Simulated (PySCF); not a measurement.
Cartesian coordinates (Å):
```xyz
21

Ti    -0.0489    -1.1261    -1.3844
O     -0.4465    -2.6395    -0.4854
C     -1.5465    -3.3015     0.0743
H     -2.4974    -2.7447    -0.1010
H     -1.4163    -3.4214     1.1750
H     -1.6576    -4.3204    -0.3641
O     -1.5799    -0.2700    -1.7654
C     -2.3379     0.8139    -2.2068
H     -1.9490     1.7773    -1.8005
H     -3.3973     0.7102    -1.8761
H     -2.3362     0.8844    -3.3199
O      0.9927    -0.0834    -0.3553
C      1.5937     0.0804     0.8969
H      1.5246    -0.8479     1.5111
H      1.1077     0.9073     1.4652
H      2.6717     0.3386     0.7830
O      0.8799    -1.5088    -2.8849
C      2.0808    -1.2393    -3.5469
H      2.6843    -2.1694    -3.6683
H      2.7029    -0.4979    -2.9907
H      1.8891    -0.8286    -4.5659
```
Charge 0, multiplicity 1.

Question: Predict the charge on the central atom (meta-Löwdin), dipole moment, LUMO, charge on the central atom (Mulliken) and HOMO–LUMO gap from TPSSh-D3(BJ)/def2-TZVP // BP86-D3(BJ)/def2-SVP in PySCF.

Answer: 
```
Item                                         Value
----------------------------------------  --------
charge on the central atom (meta-Löwdin)    1.38 e
dipole moment                               1.26 D
LUMO                                      -1.35 eV
charge on the central atom (Mulliken)       1.57 e
HOMO–LUMO gap                              5.37 eV
```
